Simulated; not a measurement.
Reaction (redistribution): `F[SiH2][AlH][Cl]` + `C[SiH2]N[SiH3]` → `C[SiH2]N[SiH2]F` + `[SiH3][AlH][Cl]`

Calculated with an electronic-structure code (gas phase, PBE0-D4/def2-TZVP geometries, no zero-point term in ΔE). CCSD(T)/CBS is the MP2 limit (def2-TZVPP, def2-QZVPP) plus CCSD(T) − MP2 in def2-TZVPP, frozen cores. Functionals use def2-TZVPP. Each species was taken in one conformer, which may not be the lowest.

`F[SiH2][AlH][Cl]`:

Z-matrix (Å, degrees):
```
Si
Al 1 2.462
F 1 1.608 2 110.8
H 1 1.490 2 111.8 3 119.9
H 1 1.490 2 111.8 3 -119.9
Cl 2 2.098 1 118.0 3 0.1
H 2 1.581 1 124.5 3 -179.9
```

`C[SiH2]N[SiH3]`:

```xyz
13

C    -0.082   -1.821    1.215
Si    0.375   -0.029    0.969
N     0.535    0.398   -0.700
Si   -0.426    1.493   -1.622
H    -0.166   -2.054    2.280
H    -1.037   -2.049    0.736
H     0.678   -2.481    0.788
H     1.653    0.234    1.691
H    -0.683    0.856    1.524
H     1.333    0.008   -1.182
H    -1.742    1.631   -0.948
H    -0.618    0.963   -3.000
H     0.178    2.850   -1.752
```

`C[SiH2]N[SiH2]F`:

Cartesian coordinates in Å:
```
C -0.011 0.769 1.997
Si 0.809 -0.256 0.674
N -0.304 -0.809 -0.541
Si -0.489 -0.241 -2.136
F -1.452 1.038 -2.227
H -0.487 1.652 1.564
H -0.777 0.193 2.522
H 0.723 1.100 2.736
H 1.469 -1.431 1.308
H 1.827 0.547 -0.054
H -1.006 -1.467 -0.230
H -1.128 -1.291 -2.962
H 0.826 0.196 -2.652
```

`[SiH3][AlH][Cl]`:

```xyz
7

Si    0.164    0.861    0.657
Al   -0.324   -0.932   -0.933
Cl    0.536   -2.806   -0.514
H     1.634    1.086    0.744
H    -0.322    0.490    2.016
H    -0.480    2.147    0.270
H    -1.210   -0.846   -2.239
```

| species | PBE0-D4 energy (Eh) |
| --- | --- |
| `F[SiH2][AlH][Cl]` | -1093.47898 |
| `C[SiH2]N[SiH3]` | -677.01135 |
| `C[SiH2]N[SiH2]F` | -776.28602 |
| `[SiH3][AlH][Cl]` | -994.22191 |

Work out ΔE.

ΔE = (-776.28602) + (-994.22191) − (-1093.47898) − (-677.01135) = -0.01760 Eh = -46.2 kJ/mol. CCSD(T)/CBS gives -46.0 kJ/mol.

Largest T1 diagnostic among the species: 0.011.

In def2-TZVPP, CCSD(T) changes the Hartree–Fock value by −5.9 kJ/mol (the triples alone add −0.9 kJ/mol) and MP2 changes it by −5.6 kJ/mol.

Wall-clock times of runs on species here (7 to 13 atoms): PBE0-D4/def2-TZVPP single point (4 runs), 1.7 to 3.9 s each; MP2/def2-QZVPP single point (4 runs), 9 to 31 s each; PBE0-D4/def2-TZVP relaxation (4 runs), 20 to 47 s each; CCSD(T)/def2-TZVPP single point (4 runs), 18 s to 4.8 min each; PBE0-D4/def2-TZVP vibrational analysis (3 runs), 51 s to 1.9 min each. They ran on 2 to 4 threads of various Arm Neoverse and Intel Xeon processors (where recorded). Some hosts were shared with other jobs. The program was a development build.
